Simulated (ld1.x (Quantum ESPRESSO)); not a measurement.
# Building the RRKJ potential for tin (PBE, scalar-relativistic).

```json
{"Element": "Sn", "Generator": "ld1.x (Quantum ESPRESSO) 7.5", "Type": "norm-conserving RRKJ (Kleinman–Bylander form)", "Functional": "PBE", "Relativity": "scalar-relativistic", "Frozen core": "[Kr] 4d10", "Valence charge": "4", "Reference configuration": "5s1 5p3", "Partial waves": "5p (bound): rc 2.55 bohr; 5d channel at 0.45 Ry: rc 2.00 bohr; 5s (bound): rc 2.10 bohr", "Local potential": "the s channel", "Core correction": "Bessel-smoothed model core inside 1.15 bohr"}
```

All-electron outer shells of the reference configuration (PBE, scalar-relativistic, ld1.x):

```tsv
shell	level (eV)	outermost node (bohr)	outermost maximum (bohr)
4p	-91.24	0.41	0.79
4d	-27.32	0.39	0.88
5s	-11.41	0.98	1.99
5p	-4.32	1.09	2.52
```

(1) Does the generator finish with these settings?

Results:

(1) No. ld1.x (Quantum ESPRESSO) 7.5 stopped with "compute_chi: n is too large": the Bessel-function wave could not be built (negative determinant in compute_phi), and the routine for χ then failed on it.

Time and hardware: the calculation behind this lasted 0.13 s of wall time on one thread (processor not recorded).
